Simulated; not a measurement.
Mulliken charges of CH5ClNNbO (`[CH3][Nb](=[NH])([OH])[Cl]`) from ωB97M-V/def2-TZVPP (PBE0-D4/def2-TZVP geometry).

```csv
atom,x (Å),y (Å),z (Å),charge (e)
C1,-1.383,-0.270,-0.454,-0.525
Nb2,0.543,0.370,0.239,1.206
N3,0.788,-0.613,1.649,-0.594
O4,1.814,-0.165,-1.066,-0.478
Cl5,0.429,2.622,0.751,-0.311
H6,-1.416,-1.347,-0.636,0.137
H7,-2.130,-0.031,0.310,0.136
H8,-1.640,0.260,-1.379,0.119
H9,1.016,-1.161,2.465,0.131
H10,2.062,0.286,-1.876,0.180
```

Question: By hand: the dipole of these point charges (1 e Å = 4.8032 D).

Answer: Σ q r = (-0.262, -0.043, -0.401) e Å, of length 0.481 e Å = 2.31 D.

Question: How does the dipole of the full density compare? (Best estimate.)

Answer: Computed: (0.032, -0.127, -0.272) e Å, 1.45 D; the point charges give 1.59 times that, at 43° from its direction.

Point charges leave out the atoms' own dipoles, such as those of lone pairs, and Mulliken's split depends on the basis, so the two needn't agree.

Wall times of runs on this molecule (10 atoms): PBE0-D4/def2-TZVPP single point, 2.8 s; B97M-V/def2-TZVPP single point, 5.5 s; PBE0-D4/def2-TZVP relaxation, 32 s; PBE0-D4/def2-TZVP vibrational analysis, 2.1 min. They ran on 4 threads (processor not recorded). The program was a development build.
